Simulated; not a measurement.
Task: Predict a relaxed structure of Ga(IMe)H3 (C5H11GaN2), charge 0, singlet, at PBE0-D4/def2-SVP.

Result: 
Cartesian coordinates in Å:
```
C 0.165 -0.174 0.066
C -0.151 -1.216 -2.159
C -1.198 0.906 -1.357
C -1.152 1.627 -0.206
C -0.001 1.342 2.004
Ga 1.439 -1.528 1.004
N -0.385 -0.189 -1.166
N -0.310 0.948 0.645
H -1.095 -1.718 -2.417
H 0.287 -0.775 -3.066
H 0.547 -1.948 -1.734
H -1.733 1.085 -2.286
H -1.640 2.558 0.070
H 1.043 1.078 2.222
H -0.137 2.427 2.108
H -0.653 0.817 2.717
H 2.654 -0.591 1.441
H 1.773 -2.615 -0.108
H 0.548 -2.033 2.223
```
 This is one stationary point.

Another isomer (singlet) lies 2.30 eV lower at PBE0-D4/def2-TZVP; other spin states weren't run for this one.

Timing: the PBE0-D4/def2-SVP relaxation behind this (19 atoms in its input) took 2.6 min (wall time) on 4 threads of Arm Neoverse V1. The host was shared with other jobs. The program was a development build.
